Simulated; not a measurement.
Someone proposes this structure and relaxes it. B2F3 (intended: SMILES F[B]B(F)F), bond B3-F4 stretched by 0.9 A.

```xyz
5

F      2.3211    -0.4296    -0.1006
B      1.0512    -0.2962     0.0550
B     -0.4977    -0.0867    -0.0124
F     -1.4993     1.9103     0.2055
F     -1.3754    -1.0977    -0.1475
```
Charge 0, spin multiplicity 2.

Method: B3LYP (VWN5)/def2-TZVP, unrestricted.

After 14 energy evaluations the energy has fallen by 93.6 kcal/mol and the intended bonds are there. Against the start: Newly counted as bonds: B3–F4 (2.24 → 1.33 Å). The end point (Cs): minimum.

Final geometry:
```xyz
5

F      2.1558    -0.3091    -0.2487
B      1.0038    -0.1953     0.3284
B     -0.6004     0.0949    -0.0071
F     -1.1047     1.3211     0.0922
F     -1.4547    -0.9115    -0.1648
```

At the end point <S²> = 0.75. Bonds are judged by distance (1.2 times the sum of covalent radii, 1.32 for bridging hydrogen, 1.5 where pieces are held stiffly; atoms across a flat four-ring of two O, N, S or halogen bridges, and doubly bridged s-block atoms, are not joined).
